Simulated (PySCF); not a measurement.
Acid–base and redox partners of c1ccncc1. Gas-phase values, no solvent. One relaxed conformer stands for each flexible species; it need not be the lowest. Strings in code marks are SMILES.

Computed with B3LYP-D3(BJ)/def2-TZVP // PBE0-D4/def2-TZVP run with PySCF. All candidates: charge +1, multiplicity 1. B3LYP has the VWN-RPA correlation part, as in Gaussian. Delta-SCF ions had no search for a lower state. 

```yaml
HOMO: -13.02 eV
vertical electron affinity (Delta-SCF): 7.46 eV
vertical ionisation energy (Delta-SCF): 15.40 eV
```

**Question.** Say which member has these values.
A) `C1=CN=CC[CH+]1` (not the most basic site)
B) `C1=CC[N+]C=C1` (not the most basic site)
C) `C1=CN=C[CH+]C1` (not the most basic site)
D) `c1cc[nH+]cc1`

**Answer.** C, `C1=CN=C[CH+]C1` (not the most basic site). The others give `C1=CC[N+]C=C1` (not the most basic site): -13.02 eV, 7.25 eV, 15.40 eV; `C1=CN=CC[CH+]1` (not the most basic site): -12.98 eV, 7.01 eV, 15.44 eV; `c1cc[nH+]cc1`: -13.21 eV, 4.98 eV, 15.53 eV
